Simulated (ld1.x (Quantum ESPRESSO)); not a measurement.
Plane-wave convergence, TM potential for radium (Ra)

- Element: radium
- Generator: ld1.x (Quantum ESPRESSO) 7.5
- Type: norm-conserving Troullier–Martins (Kleinman–Bylander form)
- Functional: PBE
- Relativity: scalar-relativistic
- Frozen core: [Xe] 4f14 5d10
- Valence charge: 10
- Reference configuration: 6s2 6p6 6d0 7s2 7p0
- Partial waves: 6s (bound): rc 2.45 bohr; 6d (bound, empty): rc 3.60 bohr; 5f channel at 0.45 Ry: rc 3.95 bohr; 6p (bound): rc 2.20 bohr
- Local potential: the p channel
- Core correction: a·sin(br)/r model core, default radius (core density twice the valence density)

Occupied shells without a wave of their own: 7s. They enter only through the test configuration that unscreens the potential, and ld1.x also counts them in the model core charge.

The pseudo-atom Hamiltonian at the reference potential is diagonalised in spherical Bessel functions j_l(qr) that vanish at 20 bohr, with q² up to the cutoff. All-electron valence levels (Ry): 6s -2.5699, 7s -0.2412, 6d -0.0964, 6p -1.2185, 7p -0.0741.

How do the lowest levels (Ry) of each channel move with the cutoff, and are there ghosts?

```csv
cutoff (Ry),s #1,s #2,s #3,d #1,d #2,f #1,p #1,p #2,Σ f·Δε (mRy)
8,-2.5160,-0.2461,0.0003,-0.0963,0.0482,0.0831,-1.1653,-0.0709,446.9
10,-2.5470,-0.2505,-0.0006,-0.0964,0.0482,0.0831,-1.1757,-0.0713,313.5
12,-2.5608,-0.2536,-0.0013,-0.0964,0.0482,0.0831,-1.1916,-0.0724,183.9
18,-2.5642,-0.2554,-0.0017,-0.0964,0.0482,0.0831,-1.2152,-0.0743,32.3
21,-2.5660,-0.2554,-0.0017,-0.0964,0.0482,0.0831,-1.2165,-0.0745,20.7
25,-2.5680,-0.2555,-0.0017,-0.0964,0.0482,0.0831,-1.2167,-0.0745,15.8
30,-2.5695,-0.2557,-0.0017,-0.0964,0.0482,0.0831,-1.2173,-0.0745,8.3
35,-2.5697,-0.2558,-0.0017,-0.0964,0.0482,0.0831,-1.2181,-0.0746,2.9
45,-2.5698,-0.2558,-0.0017,-0.0964,0.0482,0.0831,-1.2185,-0.0746,0.5
50,-2.5699,-0.2558,-0.0017,-0.0964,0.0482,0.0831,-1.2185,-0.0746,0.4
55,-2.5699,-0.2558,-0.0017,-0.0964,0.0482,0.0831,-1.2185,-0.0746,0.3
400,-2.5699,-0.2558,-0.0017,-0.0964,0.0482,0.0800,-1.2185,-0.0746,0.0
```

Result: no extra level below or beside the all-electron valence levels (s, d, f, p tested); 10 mRy is reached at 30 Ry and 1 mRy at 45 Ry.

ld1.x takes every shell without a wave as core, so the model core holds the 7s electrons as well and exchange and correlation see them twice. This cancels in the reference configuration, but the file is broken for other ones, and its errors say nothing about a proper core correction. 1 of 7 tests not solved or not reliable.

The calculation behind this took 1.9 s (wall time) on one thread (processor not recorded).
